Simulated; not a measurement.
Values are calculated unless marked as measured or tabulated.
Pt I, 78 electrons, occupied as [Xe] 4f14 5d9 6s1 (the NIST ground configuration).

Code: a radial shooting solver on a logarithmic mesh with Libxc functionals. Model: Dirac Kohn-Sham, PBE, spin-unpolarised, spherical densities, point nucleus; open shells fill j = l - 1/2 first.

Energy parts (eV):
total: -501962.40
kinetic: 574539.66
electron-nucleus: -1262402.02
Hartree: 195620.30
exchange-correlation: -9720.33

Orbitals (lengths in bohr, moments of r in powers of bohr):
orbital	occ.	eigenvalue (eV)	<r^2>
1s1/2	2	-78314.52	0.0004059
2s1/2	2	-13746.64	0.006142
2p1/2	2	-13173.27	0.004356
2p3/2	4	-11444.04	0.005547
3s1/2	2	-3228.569	0.03993
3p1/2	2	-2971.671	0.03647
3p3/2	4	-2591.537	0.04292
3d3/2	4	-2164.672	0.03299
3d5/2	6	-2082.758	0.03474
4s1/2	2	-693.6651	0.1945
4p1/2	2	-584.7388	0.1989
4p3/2	4	-494.2132	0.2321
4d3/2	4	-316.0586	0.2467
4d5/2	6	-299.2277	0.2587
5s1/2	2	-101.4889	1.021
4f5/2	6	-71.7042	0.3202
4f7/2	8	-68.2508	0.3296
5p1/2	2	-66.8100	1.213
5p3/2	4	-51.8955	1.463
5d3/2	4	-6.9255	3.303
6s1/2	1	-5.6606	9.951
5d5/2	5	-5.6010	3.710
6p1/2	0	-1.2080	24.24

The highest occupied level is 5d5/2 at -5.601 eV. Summed over all electrons, <r^2> = 61.55 bohr^2, which gives a Langevin (diamagnetic) susceptibility term of -48.7 x 10^-6 cm^3/mol. The density falls to 0.001 e/bohr^3 at r = 4.36 bohr. For comparison, the ionisation energy in NIST's Atomic Spectra Database is 8.959 eV (measured). In exact Kohn-Sham theory the highest level is minus the ionisation energy, but local and semilocal functionals leave it too shallow, through self-interaction and a potential that decays too fast; potentials with the right tail come closer.

Beside tabulated values, note that spin-unpolarised runs miss the spin-polarisation part of the exchange energy of open shells.

Timing: the run behind this took 0.49 s of wall time on one thread of Intel Xeon Platinum 8259CL. The host was shared with other jobs, which can slow a run.
